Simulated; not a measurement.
Question: The americium ion Am+, [Rn] 5f7 7s1. Calculated with a radial shooting solver on a logarithmic mesh with Libxc functionals: non-relativistic Kohn-Sham, exchange-only B88, spin-polarised, spherical densities, point nucleus. Every spin shell is full or empty, so the densities are truly spherical. Functionals are evaluated on that one density, not self-consistently. Rank these orbital-free kinetic functionals by their error against the exact value of the orbitals, and give that value: Thomas-Fermi, von Weizsacker, TF + vW, TF + vW/9, TF + vW/5, LC94, APBEK, revAPBEK, Perdew 92, Thakkar, Pearson, LKT, PG1, DePristo-Kress, Ernzerhof.

Answer: Exact: 27696.0 hartree. From best to worst, with 100 (|E| - |E exact|)/|E exact| (equal figures are ties): LC94 +0.04, APBEK +0.06, revAPBEK +0.19, DePristo-Kress -0.19, Ernzerhof -0.45, Perdew 92 -0.63, TF + vW/9 -0.64, Pearson -0.77, Thakkar -0.81, TF + vW/5 +2.33, Thomas-Fermi -4.35, PG1 +11.62, LKT +14.93, TF + vW +29.06, von Weizsacker -66.59.

Cost: the run behind this took 0.46 s on one thread (processor not recorded).
